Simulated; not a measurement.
```yaml
crystal:
  periodic: [false, false, false]
  atoms:
    - {symbol: C, position_ang: [-0.286342, 1.590889, -0.430148]}
    - {symbol: Si, position_ang: [0.156180, 0.291987, 0.858781]}
    - {symbol: I, position_ang: [-1.526922, 0.032197, 2.532704]}
    - {symbol: C, position_ang: [0.351510, -1.391197, 0.019577]}
    - {symbol: N, position_ang: [0.238741, -1.574455, -1.265861]}
    - {symbol: H, position_ang: [-1.214855, 1.244669, -0.923024]}
    - {symbol: H, position_ang: [0.454743, 1.651339, -1.195983]}
    - {symbol: H, position_ang: [-0.355121, 2.513754, 0.014707]}
    - {symbol: H, position_ang: [1.406770, 0.590550, 1.478061]}
    - {symbol: H, position_ang: [0.558541, -2.308217, 0.631217]}
    - {symbol: H, position_ang: [0.245356, -2.472505, -1.624715]}
basis:
  gaussian: {orbitals: def2-TZVP, nuclear_model: gaussian}
hamiltonian: {xc: {name: wB97X-D}, dispersion: d3bj}
output: {forces: true}
```

```sh
$ dft run in.yaml --threads 4 --pin off --events-out ev --progress --plain --max-ram 10444MiB
```

Shortened log:

```
Error: YAML parse error: error: line 17 column 19: hamiltonian.xc: no functional is named "wB97X-D"; the names, which are not case-sensitive, are SVWN5, SPW92, PBE, PBE0, PBEsol, revPBE, revPBE0, RPBE, rPW86-PBE, HSE06, wPBEh, LC-wPBE, HISS, HF, BLYP, B3LYP, B3LYP5, BHLYP, CAM-B3LYP, r2SCAN, r2SCANh, r2SCAN0, r2SCAN50, B97, wB97, wB97X, wB97X-V, B97M-V, wB97M-V, B2PLYP, B2GP-PLYP, PBE0-DH, PBE-QIDH
15 | basis:
16 |   gaussian: {orbitals: def2-TZVP, nuclear_model: gaussian}
17 | hamiltonian: {xc: {name: wB97X-D}, dispersion: d3bj}
18 | output: {forces: true}
```

Task: What is wrong with this run?

Result: The method's name isn't one that the program takes here. The program refused the input.

HSE06 is defined as in plane-wave codes.
